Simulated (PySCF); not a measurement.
Computed magnetic data of one metal complex (SC-NEVPT2 in the d shell, PySCF, with spin-orbit coupling):

| T / K | χT / cm³ K mol⁻¹ | μeff / μB |
| --- | --- | --- |
| 2 | 0.053 | 0.65 |
| 5 | 0.096 | 0.88 |
| 10 | 0.123 | 0.99 |
| 20 | 0.162 | 1.14 |
| 30 | 0.198 | 1.26 |
| 50 | 0.270 | 1.47 |
| 75 | 0.360 | 1.70 |
| 100 | 0.448 | 1.89 |
| 150 | 0.606 | 2.20 |
| 200 | 0.736 | 2.43 |
| 250 | 0.838 | 2.59 |
| 300 | 0.917 | 2.71 |

Powder magnetisation at 2 K: 0.02 μB at 0.5 T, 0.05 μB at 1 T, 0.09 μB at 2 T, 0.14 μB at 3 T, 0.22 μB at 5 T, 0.30 μB at 7 T.

Task: Which of these complexes, all computed at model or optimised geometries, gave the data?
A. [Ni(NH3)6]2+ (d8, octahedral)
B. [V(CN)5]2- (d2, square pyramidal)
C. [VCl6]3- (d2, octahedral)
D. MoBr4 (d2, tetrahedral)

Result: C. [VCl6]3- (d2, octahedral) has NEVPT2: 2S+1 = 3, 2.71 μB at 300 K, 0.99 μB at 10 K, 0.30 μB at 7 T. The others: MoBr4 (d2, tetrahedral) has NEVPT2: 2S+1 = 3, 2.68 μB at 300 K, 2.65 μB at 10 K, 1.85 μB at 7 T; [V(CN)5]2- (d2, square pyramidal) has NEVPT2: 2S+1 = 3, 2.78 μB at 300 K, 1.26 μB at 10 K, 0.43 μB at 7 T; [Ni(NH3)6]2+ (d8, octahedral) has NEVPT2: 2S+1 = 3, 3.17 μB at 300 K, 3.11 μB at 10 K, 2.18 μB at 7 T.

The d shell alone is too small an active space for MoBr4 (an active orbital has only 0.64 squared overlap with the free ion's shell): its levels, fitted parameters, g values and moments show what this model gives and aren't sound predictions.

The d shell alone is too small an active space for [V(CN)5]2- (an active orbital has only 0.64 squared overlap with the free ion's shell): its levels, fitted parameters, g values and moments show what this model gives and aren't sound predictions.

On [VCl6]3-: The ground state is orbitally degenerate in this regular structure, which would distort (Jahn–Teller), so its moment is that of the undistorted model.

Timing: 4 timed runs behind this (inputs of 5 to 25 atoms) needed 18 to 48 s of wall time each, on one thread of various Arm Neoverse processors. The hosts were shared with other jobs, which can slow a run.
